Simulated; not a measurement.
Reactions of `C[Se][SnH3]`.

Program: an electronic-structure code. Geometries: PBE0-D4/def2-TZVP. ΔE: electronic, gas phase. CCSD(T)/CBS is the MP2 limit (def2-TZVPP, def2-QZVPP) plus CCSD(T) − MP2 in def2-TZVPP, frozen cores. This one scheme is used for every species, atoms too. DFT in def2-TZVPP. No spin–orbit coupling; open shells (•) take unrestricted orbitals. Spin–orbit coupling would lower the free atoms: a little for C; clearly for Se; strongly for Sn. def2 core potentials past Kr. Bonds to Br, Se, Sn, Zn are less sure, by a few kJ/mol each and by 10 to 20 or more in all where they break to atoms, as the def2 sets lack core-valence functions. Scalar relativity is left out up to krypton. One conformer a species, not always the lowest.

```
                                                                     reaction  PBE-D4 (kcal/mol)  CCSD/CBS(def2) (kcal/mol)
                                    `C[Se][SnH3]` + PH₃ → `C[Se]P` + `[SnH4]`               11.2                       14.5
                            `C[Se][SnH3]` + CH₃NH₂ → `C[NH][SnH3]` + `C[SeH]`               21.4                       21.4
                                     `C[Se][SnH3]` + H₂ → `C[SeH]` + `[SnH4]`               13.4                       13.7
                                           `C[Se][SnH3]` → `[CH3][SnH2][SeH]`               -8.8                      -10.7
                                        `C[Se][SnH3]` → C• + 6 H• + Se• + Sn•              623.7                      619.3
                           `C[Se][SnH3]` + `CCS` → `SC[CH2][SnH3]` + `C[SeH]`               24.2                       24.3
                             `C[Se][SnH3]` + `FCS` → `FC[S][SnH3]` + `C[SeH]`                3.9                        4.5
            `C[Se][SnH3]` + `[NH2][Zn][OH]` → `C[O][Zn][NH2]` + `[SeH][SnH3]`               13.2                       13.8
                `C[Se][SnH3]` + `OC(O)[SiH3]` → `C[Se]C(O)O` + `[SiH3][SnH3]`                9.8                       13.2
`C[Se][SnH3]` + `[OH][SnH]([OH])[Br]` → `C[O][SnH]([OH])[Br]` + `[SeH][SnH3]`               11.8                       11.7
```

Give the CCSD(T)/CBS values in the same order. (Best estimate.)

The program gave: 14.2, 21.2, 14.8, -10.6, 627.6, 24.0, 4.3, 14.4, 12.7, 12.0 kcal/mol.

Largest T1 diagnostic: 0.017, for `[NH2][Zn][OH]`.

Wall-clock times of runs on species here (2 to 12 atoms): PBE-D4/def2-TZVPP single point (21 runs), 0.1 to 5 s each on 2 to 4 threads; CCSD(T)/def2-QZVPP single point (4 runs), 0.15 to 18 s each on 2 threads, plus one NVIDIA H100 GPU for 2 of the runs; PBE0-D4/def2-TZVP relaxation (21 runs), 0.15 to 50 s each on 2 to 4 threads, plus one NVIDIA H100 GPU for 3 of the runs; PBE0-D4/def2-TZVP vibrational analysis (18 runs), 0.15 s to 2.6 min each on 2 to 4 threads, plus one NVIDIA H100 GPU for one of the runs. They ran on various AMD EPYC, Arm Neoverse and Intel Xeon processors (where recorded). Some hosts and some GPUs were shared, so the times are rough. The program was a development build.
